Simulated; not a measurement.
Relaxation of C2H9BO (13 atoms, charge 0, multiplicity 1), to a largest force component of 0.03 eV/Å in at most 50 steps.

Theory: RKS BHLYP/def2-SVP.

```xyz
13
Properties=species:S:1:pos:R:3:forces:R:3
B -0.013 0.696 -0.304 -0.02 0.89 0.20
H -0.039 -0.519 1.767 0.17 -1.73 -0.04
C 1.377 0.078 -0.720 0.00 0.01 -0.01
H 1.358 -1.016 -0.721 0.00 0.00 0.01
H 1.593 0.381 -1.754 0.00 -0.01 0.00
H 2.218 0.409 -0.102 0.00 0.00 0.00
C -1.375 0.098 -0.808 -0.01 0.00 0.03
H -1.489 -0.939 -0.472 -0.01 0.00 0.00
H -2.239 0.673 -0.465 0.00 -0.01 -0.01
H -1.392 0.062 -1.904 0.00 0.02 0.01
O -0.074 1.852 0.450 0.00 -0.52 -0.71
H 0.786 2.178 0.701 0.05 0.04 0.01
H -0.118 0.176 1.905 -0.19 1.31 0.50
```

Problem. Where does it end, and by what steps?

Solution. The forces met the threshold. The force dipped under the threshold on the way, but the program's further checks kept it going. After 36 steps the energy has fallen by 0.252 eV; H2 moved furthest, 2.58 Å.

```tsv
step	energy less start (eV)	largest force component (eV/Å)	accepted
0	0.0000	1.730	yes
2	-0.1850	0.214	yes
4	-0.2115	0.268	yes
6	-0.2160	0.131	yes
8	-0.2193	0.411	yes
10	-0.2256	0.058	yes
12	-0.2283	0.337	yes
14	-0.2335	0.049	yes
16	-0.2369	0.138	yes
18	-0.2398	0.068	yes
20	-0.2420	0.122	yes
22	-0.2434	0.194	yes
24	-0.2458	0.048	yes
26	-0.2479	0.090	yes
28	-0.2494	0.132	yes
30	-0.2506	0.007	yes
32	-0.2504	0.193	no
34	-0.2517	0.078	yes
36	-0.2519	0.028	yes
```

```xyz
13
Properties=species:S:1:pos:R:3
B 0.169 0.343 -0.484
H -0.839 0.645 3.930
C 1.437 0.328 -1.425
H 1.450 -0.569 -2.053
H 1.381 1.178 -2.116
H 2.395 0.391 -0.898
C -1.273 0.032 -1.030
H -1.381 -1.056 -1.131
H -2.060 0.377 -0.355
H -1.443 0.451 -2.026
O 0.282 0.615 0.839
H 1.177 0.771 1.132
H -0.702 0.626 3.188
```

Time of the run: 68 s on 2 threads of Arm Neoverse V2, on a shared host, peak memory 0.2 GiB.
